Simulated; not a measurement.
Results of a calculation; reference values are marked as such.
Q: These are the eigenvalues of the occupied orbitals of an atom or ion with whole-number occupations (hartree). Code: a radial shooting solver on a logarithmic mesh with Libxc functionals. Model: Dirac Kohn-Sham, exchange-only PBE, spin-unpolarised, spherical densities, finite nucleus; Fermi nuclear charge, rms radius of each element as measured or else 0.836 A^(1/3) + 0.57 fm.

| orbital | eigenvalue |
|---|---|
| 1s1/2 | -5455.485 |
| 2s1/2 | -1234.061 |
| 2p1/2 | -1204.259 |
| 2p3/2 | -987.2998 |
| 3s1/2 | -466.8640 |
| 3p1/2 | -454.4140 |
| 3p3/2 | -398.5420 |
| 3d3/2 | -381.0957 |
| 3d5/2 | -369.8746 |

Which element is it, and in what charge state? The configuration may be excited. Open shells, if any, fill j = l - 1/2 first.

A: Z = 100, fermium, charge +77: Fm77+ in [Ar] 3d5. The list shows which subshells hold electrons but not how many an open one holds; the 1s level, -5455.5 hartree, gives Z - s = 104.5 by -(Z - s)^2/2, which with screening and relativity narrows Z to a few neighbours, and the depths of the outer levels then fix element, charge and occupations together.

Time and hardware: the calculation behind this took 0.07 s on one thread (processor not recorded).
